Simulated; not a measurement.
The numbers below are computed, except where a source is named.
Kinetic energies: the exact non-interacting value of the Kohn-Sham orbitals and orbital-free approximations, in hartree. Species: Og [Rn] 5f14 6d10 7s2 7p6; Ag [Kr] 4d10 5s1; In2+ [Kr] 4d10 5s1; Te4+ [Kr] 4d10 5s2; Li+ [He]. Level of theory: non-relativistic Kohn-Sham, exchange-only PBE, spin-polarised, spherical densities, point nucleus (a radial shooting solver on a logarithmic mesh with Libxc functionals). Every spin shell is full or empty, so the densities are truly spherical. Functionals are evaluated on that one density, not self-consistently.

functional           Og       Ag     In2+     Te4+      Li+
exact           46322.0  5197.11  5738.68  6607.79  7.21268
Thomas-Fermi      44433   4917.1   5433.4   6261.8   6.4872
von Weizsacker    14385   2203.9   2401.1   2713.3   7.2127
TF + vW           58818   7121.0   7834.6   8975.1   13.700
APBEK             46339   5203.9   5746.2   6615.7   7.2547
Perdew 92         46034   5162.5   5700.8   6563.8   7.2902
Thakkar           45910   5168.8   5706.7   6569.2   7.2813
LKT               52692   6218.2   6849.1   7858.3   11.563
Ernzerhof         46110   5177.0   5716.4   6581.3   7.5387

Run times: 5 timed runs behind this took 0.1 to 0.5 s of wall time each (median 0.32 s), on one thread (processor not recorded).
